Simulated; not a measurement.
All-electron atom: Rn61+ in [Ar] 3d7. Calculated with a radial shooting solver on a logarithmic mesh with Libxc functionals: Dirac Kohn-Sham, exchange-only PBE, spin-unpolarised, spherical densities, finite nucleus; open shells fill j = l - 1/2 first; Fermi nuclear charge, rms radius 5.6915 fm.

Normalised radial functions P(r) = r R(r) (large component), r in bohr:

```
   r/bohr * 2p1/2, o 3p1/2 (the largest magnitude, 4.13, reaches the edge; | marks zero, & curves that meet)
0.0009349                             o*
 0.001179                             |&
 0.001487                             |&
  0.00189                             |o*
 0.002384                             |o*
  0.00303                             |o *
 0.003821                             | o *
 0.004819                             | o  *
 0.006127                             |  o  *
 0.007726                             |   o   *
 0.009744                             |    o    *
  0.01239                             |      o     *
  0.01562                             |       o        *
   0.0197                             |         o         *
  0.02504                             |          o            *
  0.03158                             |          o              *
  0.04015                             |        o                 *
  0.05063                             |     o                   *
  0.06386                             o                     *
  0.08118                     o       |               *
   0.1024              o              |         *
   0.1291           o                 |    *
   0.1641            o                | *
    0.207                 o           *
    0.261                      o      *
   0.3318                           o *
   0.4185                            o*
    0.532                             &
   0.6709                             &
   0.8461                             &
```

2p1/2: eigenvalue -21271 eV, 0 radial nodes, <r> = 0.0508 bohr, 90 % of the charge inside 0.0853 bohr. 3p1/2: eigenvalue -7803.6 eV, 1 radial node at r = 0.0629 bohr, <r> = 0.148 bohr, 90 % of the charge inside 0.222 bohr.

Timing: the run behind this took 0.06 s on one thread (processor not recorded).
